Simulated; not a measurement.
Reactions of CH₈Ge₂ (`[CH3][GeH2][GeH3]`).

Gas-phase electronic energies from the program, PBE0-D4/def2-TZVP geometries. CCSD(T)/CBS is the MP2 limit (def2-TZVPP, def2-QZVPP) plus CCSD(T) − MP2 in def2-TZVPP, frozen cores. This one scheme is used for every species. DFT in def2-TZVPP. For As, Br, Ga, Ge outer-core shells are correlated without core-valence functions, which leaves a few kJ/mol of doubt a bond. Scalar relativity is left out up to krypton. Each species was taken in one conformer, which may not be the lowest.

```csv
reaction,CCSD(T)/CBS(def2) (kJ/mol)
`[CH3][GeH2][GeH3]` + `O[AsH2]` → `O[AsH][GeH3]` + `[CH3][GeH3]`,?
`[CH3][GeH2][GeH3]` + `N=CO` → `[CH3][GeH2]/[N]=C\O` + GeH₄,32
`[CH3][GeH2][GeH3]` + `OB(S)Cl` → `CSB(O)Cl` + `[GeH3][GeH3]`,36
`[CH3][GeH2][GeH3]` + HBr → `[GeH3][Br]` + `[CH3][GeH3]`,-46
`[CH3][GeH2][GeH3]` + `FCC(F)Cl` → `FC[CH](Cl)[GeH3]` + `[CH3][GeH2][F]`,-91
`[CH3][GeH2][GeH3]` + `C[SiH](N)[GaH2]` → `C[SiH]([GaH2])[GeH2][GeH3]` + CH₃NH₂,?
`[CH3][GeH2][GeH3]` + NH₃ → `[NH2][GeH3]` + `[CH3][GeH3]`,?
`[CH3][GeH2][GeH3]` + `C#CF` → `[CH3][GeH2][C]#CF` + GeH₄,4
`[CH3][GeH2][GeH3]` + CH₃SH → `C[S][GeH2][CH3]` + GeH₄,-18
```

Fill in the missing values. (Best estimate.)

The program gave: `[CH3][GeH2][GeH3]` + `O[AsH2]` → `O[AsH][GeH3]` + `[CH3][GeH3]`: -0.3 kJ/mol; `[CH3][GeH2][GeH3]` + `C[SiH](N)[GaH2]` → `C[SiH]([GaH2])[GeH2][GeH3]` + CH₃NH₂: +78.3 kJ/mol; `[CH3][GeH2][GeH3]` + NH₃ → `[NH2][GeH3]` + `[CH3][GeH3]`: +37.5 kJ/mol.

Largest T1 diagnostic: 0.014, for `N=CO`.

Wall times of runs on species here (2 to 16 atoms): PBE0-D4/def2-TZVPP single point (24 runs), 0.35 to 7 s each on 2 to 4 threads, plus one NVIDIA H100 GPU for one of the runs; PBE0-D4/def2-TZVP vibrational analysis (21 runs), 3.5 s to 2.8 min each on 2 to 4 threads, plus one NVIDIA H100 GPU for one of the runs. They ran on various AMD EPYC, Arm Neoverse and Intel Xeon processors (where recorded). Some hosts and some GPUs were shared with other jobs. The program was a development build.
